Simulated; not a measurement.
A nudged elastic band was laid between two geometries of FGeH$_{3}$ (5 atoms, charge 0, multiplicity 1).

Method: RKS BLYP-D4/def2-SVP.

| Quantity | Value |
| --- | --- |
| movable images | 7 |
| climbing image | yes |
| spring | 5.0 eV/Å² |
| optimiser | quadratic models (default) |
| start path | through a guess of the saddle point |
| force threshold | 0.05 eV/Å |
| iteration limit | 60 |
| end points | relaxed |

Image 0:

```xyz
5
Properties=species:S:1:pos:R:3
Ge 0.283 -0.048 0.200
H 0.246 0.012 1.750
H 1.732 0.012 -0.351
F -0.547 1.399 -0.386
H -0.500 -1.269 -0.354
```

Image 8:

```xyz
5
Properties=species:S:1:pos:R:3
Ge 0.057 -0.043 -0.949
H 1.114 -0.293 1.341
H 1.677 0.069 0.952
F -0.870 1.428 -0.530
H -0.764 -1.055 0.045
```

Q: What changes between the two ends?

A: Bonds broken: Ge1–H2, Ge1–H3. Bonds formed: H2–H3. FGeH3 becomes FGeH + H2.

Q: Give the energies along the band, and the barrier.

A: The run converged. The highest image is number 4 of 0 to 8, 2.29 eV above the first end and 1.31 eV above the last; the last end lies 0.98 eV above the first. A vibrational analysis at the climbing image gives one clearly imaginary mode, 1043i cm⁻¹: a first-order saddle point. The orbitals stay closed-shell, which can raise the energy where a bond breaks towards radicals; this wasn't checked here.

```
image  path coordinate (Å)  energy (eV)  Ge1–H2 (Å)  Ge1–H3 (Å)  H2–H3 (Å)
    0                 0.00         0.00        1.55        1.55       2.57
    1                 0.32         0.20        1.53        1.54       2.32
    2                 0.65         0.85        1.54        1.53       2.03
    3                 0.97         1.82        1.63        1.52       1.75
    4                 1.29         2.29        1.80        1.56       1.48
    5                 1.59         1.89        1.91        1.67       1.13
    6                 1.90         1.15        2.08        1.92       0.83
    7                 2.20         1.00        2.33        2.25       0.78
    8                 2.51         0.98        2.53        2.50       0.77
```

Q: What is the geometry of the highest image?

A: 
```xyz
5
Properties=species:S:1:pos:R:3
Ge 0.296 -0.021 -0.450
H 0.560 -0.254 1.319
H 1.622 0.133 0.365
F -0.672 1.467 -0.374
H -0.592 -1.219 0.000
```

Q: What are the harmonic wavenumbers there?

A: 1043i, 416, 541, 626, 660, 882, 1251, 2007, 2046 cm⁻¹.

The band took 10 iterations and of the order of 70 core-seconds.

Run time: 72 s on 1 thread of Arm Neoverse V2, on a shared host, peak memory 0.1 GiB.
